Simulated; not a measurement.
Isomers of C$_{2}$H$_{4}$AlBrO, relaxed with PBE0-D4/def2-TZVP; electronic energies, one conformer each and not always the lowest. Functionals use def2-TZVPP; CBS adds triple-zeta CCSD(T) − MP2 to the MP2 limit of def2-TZVPP and def2-QZVPP.

Outer-core shells of Br are correlated without core-valence functions. Scalar relativity is left out up to krypton. Spin–orbit coupling is left out.

Question: Order them by energy at frozen-core CCSD(T)/CBS, lowest first. (Estimate.)
A. `C[CH]1[O][Al]1[Br]`
B. `O=[C]([AlH2])CBr`
C. `[Br][Al]1[CH2]O[CH2]1`

Answer: A (0.0 kcal/mol), C (19.5 kcal/mol), B (48.1 kcal/mol).

Question: How do HF/CBS(def2), r2SCAN-D4, PBE0-D4, B3LYP-D4 place them (kcal/mol, against `C[CH]1[O][Al]1[Br]`)? (An estimate is asked.)

Answer: Computed: 
```tsv
isomer	HF/CBS(def2)	r2SCAN-D4	PBE0-D4	B3LYP-D4
`[Br][Al]1[CH2]O[CH2]1`	17.0	19.1	16.5	17.6
`O=[C]([AlH2])CBr`	43.8	49.6	47.8	45.7
```

B3LYP here is the variant with VWN-RPA as its local correlation; programs differ in this.

Wall times of runs on species here (9 atoms): PBE0-D4/def2-TZVPP single point (3 runs), 3.4 to 3.9 s each; CCSD(T)/def2-TZVPP single point (3 runs), 2.8 to 4 min each. They ran on 4 threads of Arm Neoverse V1 or Arm Neoverse V2. The hosts were shared, and the program was a development build.
